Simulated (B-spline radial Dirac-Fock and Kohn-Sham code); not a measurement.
**How the binding energies of Mt¹⁴⁺ add up**

System: the Mt¹⁴⁺ ion, [Rn] 5f9 (tabulated as the ground configuration, which this calculation does not bear out); nuclear rms radius 6.0196 fm (A = 277).

These are calculated numbers from a radial atomic solver; the model is Dirac-Fock energy differences between relaxed states, corrected for Breit and QED terms. No correlation. Energies are counted from the vacuum level.

All terms are in eV, carry their sign (relaxation lowers the binding energy) and add up to the binding energy; ⟨r⟩ is the mean radius of the orbital in the initial state.

```csv
subshell,−ε (Koopmans),relaxation,Gaunt,retardation,QED,binding energy,⟨r⟩ (bohr)
1s,179085.9,-119.49,-984.08,95.33,-477.02,177600.6,0.010
2s,36353.7,-68.23,-133.73,11.34,-89.09,36074.0,0.042
2p1/2,35303.1,-75.98,-220.76,16.66,-16.16,35006.8,0.033
2p3/2,26001.7,-64.81,-123.19,32.58,-13.18,25833.1,0.046
3s,9974.4,-37.23,-28.94,2.71,-20.28,9890.6,0.112
3p1/2,9479.6,-39.46,-46.30,2.67,-4.30,9392.2,0.104
3p3/2,7228.3,-33.49,-25.20,7.02,-3.87,7172.7,0.127
3d3/2,6470.0,-37.94,-19.76,2.09,1.19,6415.6,0.108
3d5/2,6074.4,-36.19,-14.06,2.27,0.32,6026.7,0.115
4s,3055.4,-16.43,-7.48,0.71,-5.69,3026.5,0.241
4p1/2,2817.0,-16.87,-11.96,0.64,-1.05,2787.7,0.236
4p3/2,2175.8,-13.85,-5.82,1.83,-1.00,2156.9,0.277
4d3/2,1806.0,-14.53,-3.79,0.33,0.39,1788.4,0.269
4d5/2,1698.8,-13.74,-2.34,0.40,0.16,1683.3,0.281
4f5/2,1213.9,-15.37,-0.51,-0.12,0.44,1198.3,0.261
4f7/2,1183.1,-14.93,0.16,-0.10,0.32,1168.5,0.266
5s,989.8,-5.56,-1.98,0.17,-1.62,980.8,0.479
5p1/2,882.6,-5.41,-3.11,0.14,-0.25,874.0,0.488
5p3/2,701.4,-4.00,-1.37,0.49,-0.24,696.3,0.566
5d3/2,541.0,-3.64,-0.69,0.05,0.13,536.9,0.599
5d5/2,513.7,-3.32,-0.34,0.07,0.07,510.1,0.622
5f,323.1,-2.51,0.20,-0.05,0.10,320.8,0.713
6s,372.1,-0.90,-0.54,0.04,-0.46,370.2,0.936
6p1/2,327.5,-0.86,-0.81,0.03,-0.06,325.8,0.978
6p3/2,277.8,-0.53,-0.35,0.13,-0.06,277.0,1.124
```

For the deepest level, K (1s), the Breit terms make up -0.500 % of the binding energy, QED -0.269 % and orbital relaxation -0.067 %.

Spin-orbit splittings: 2p 9173.7 eV, 3p 2219.5 eV, 3d 388.9 eV, 4p 630.8 eV, 4d 105.1 eV, 4f 29.77 eV, 5p 177.7 eV, 5d 26.71 eV.

Going to the tabulated ground configuration of the next ion removes an electron from O6,7 (5f), computed at 320.8 eV. NIST lists 318 ± 3 eV as the ionisation energy of this species (theoretical), -2.82 eV from the computed value, within the stated uncertainty.
